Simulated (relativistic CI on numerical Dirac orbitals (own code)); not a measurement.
A reference radial Dirac CI calculation of Cn104+ gave the lowest total energy -26492.05040 Ha in 21 SCF steps, from this input:

```
atom Cn  Z=112  charge=104  electrons=8
nucleus A=285  rms_radius_fm=6.0716
hamiltonian dirac-coulomb  breit=on  qed=on  c_scale=1
orbitals kli  potential=per-configuration
slater_scale 1
correlation none
mixing on
grid step=0.0125 r_max=2
scf mixing=0.4 start=green max_iterations=150 tolerance=2e-08 node_fill=0.05
configurations
  [He] 2s2 2p4
  [He] 2s 2p5
  [He] 2p6
end
```

One setting was then changed (and the iteration limit cut to 79), and the output read:

```
SCF 1: [He] 2s2 2p4
 iter      energy (Ha)   residual   last orbital (Ha)
    1    -26300.970713   4.29e+00  -1623.28946
    2    -26310.557587   2.57e+00  -1563.27266
    3    -26315.897663   3.14e-02  -1476.27880
    4    -26315.895207   1.91e-03  -1476.59075
SCF 2: [He] 2s 2p5
 iter      energy (Ha)   residual   last orbital (Ha)
    1    -25996.328817   4.34e+00  -1623.28946
    2    -26006.406785   2.59e+00  -1562.49076
    3    -26011.982396   3.25e-02  -1474.47632
    4    -26011.981263   2.23e-03  -1474.81620
SCF 3: [He] 2p6
 iter      energy (Ha)   residual   last orbital (Ha)
    1    -25687.954755   4.40e+00  -1623.28946
    2    -25698.616222   2.63e+00  -1561.71312
    3    -25704.450430   3.46e-02  -1472.66658
    4    -25704.451735   2.68e-03  -1473.05716
orbital energies (Ha): 1s -7565.5824  2s -1916.1545  2p1/2 -1894.3969  2p3/2 -1476.5907
configuration averages (Ha): Dirac-Coulomb, Breit, QED
  2s2 2p4                     -26315.895207   46.324343   50.531819
  2s 2p5                      -26011.981263   46.683978   47.739004
  2p6                         -25704.451735   47.684324   44.942305
levels: no., configuration, term, J, E (cm-1), weight
   1 2s2 2p4                3P   2                0.0  0.67
   2 2s2 2p4                1S   0           961312.6  0.66
   3 2s2 2p4                3P   1         89616566.5  1.00
   4 2s2 2p4                1D   2         89690295.0  0.67
   5 2s 2p5                 3P*  2         95628653.5  1.00
   6 2s 2p5                 1P*  1         96966712.4  0.66
   7 2s2 2p4                3P   0        180432466.4  0.66
   8 2s 2p5                 3P*  0        185750627.9  1.00
   9 2s 2p5                 3P*  1        186077620.3  0.66
  10 2p6                    1S   0        193266003.8  0.99
lowest total energy -26492.047534 Ha
end: converged
```

Question: Which setting was changed?
A. Breit term
B. charge
C. QED terms
D. SCF tolerance

Answer: D. The SCF tolerance 0.01. This setting is bad on purpose; its numbers may not be properties of the ion.
